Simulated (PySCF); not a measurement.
# What settings do to a single point of [Yb(H2O)2]3+

The sound run of [Yb(H2O)2]3+ (singlet in the valence; each metal's 4f electrons, 13 of them, lie in its core potential, out of spins and levels) uses PySCF 2.14.0, RKS BP86, Yb lcecp-1-SVP with ECP59, O def2-SVP, H def2-SVP; non-relativistic Hamiltonian with scalar-relativistic core potentials where named; density fitting; no spin-orbit coupling, grid (50, 194), threshold 1e-8 Eh and 55 cycles, at the relaxed geometry:

```xyz
7

Yb    1.0340   -0.1315    0.0058
O    -0.1647    0.0692    1.7957
H     0.1017    0.4730    2.6818
H    -1.1078   -0.2399    1.9718
O    -0.1597   -0.0458   -1.7970
H     0.1122   -0.3020   -2.7351
H    -1.1100    0.2665   -1.9230
```

There Yb1 has a Mulliken charge of 2.10 e and the dipole about the centre of mass is 3.71 D. Each run below changes one thing and starts from free metal ions and neutral atoms unless it says otherwise; with 55 cycles, smearing, a level shift and second-order steps follow where DIIS fails, and their cycles count. Energy shifts count from the sound run. On f atoms grids over 110 angular points are at least (60, 302).

```tsv
change	outcome	cycles	energy shift (eV)	largest force component (eV/Å)	charge on Yb1 (e)	dipole about the centre of mass (D)
cycle limit 3	not converged	3	–	–	–	–
grid (99, 590)	converged	11	-0.0001	0.01	2.10	3.71
```

One further run converged with energy shift (eV) 656.04, largest force component (eV/Å) 2873.05, charge on Yb1 (e) 2.90, dipole about the centre of mass (D) 5.86. Which change was it?
A. start from a density of up to 30 smeared cycles (not counted)
B. threshold 1e-05
C. O2 put 0.5 Å from Yb1, limit 96 cycles

C.

And the other changes listed?


| change | outcome | cycles | energy shift (eV) | largest force component (eV/Å) | charge on Yb1 (e) | dipole about the centre of mass (D) |
| --- | --- | --- | --- | --- | --- | --- |
| threshold 1e-05 | converged | 9 | 0.0000 | 0.01 | 2.10 | 3.71 |
| start from a density of up to 30 smeared cycles (not counted) | converged | 7 | 0.0000 | 0.01 | 2.10 | 3.71 |

Unsound on purpose, so not properties of the compound: O2 put 0.5 Å from Yb1, limit 96 cycles.

Forces carry noise of the integration grid, about 0.01 to 0.03 eV/Å.

An lcecp potential fixes the number of 4f electrons, so in runs with it no electron can move into or out of that shell.

Cost: 7 timed runs behind this (inputs of 7 atoms; 1 unconverged or failed) lasted 0.7 to 83 s of wall time each (median 4.6 s), on 2 threads of Arm Neoverse V1. The hosts were shared, so the times are rough.
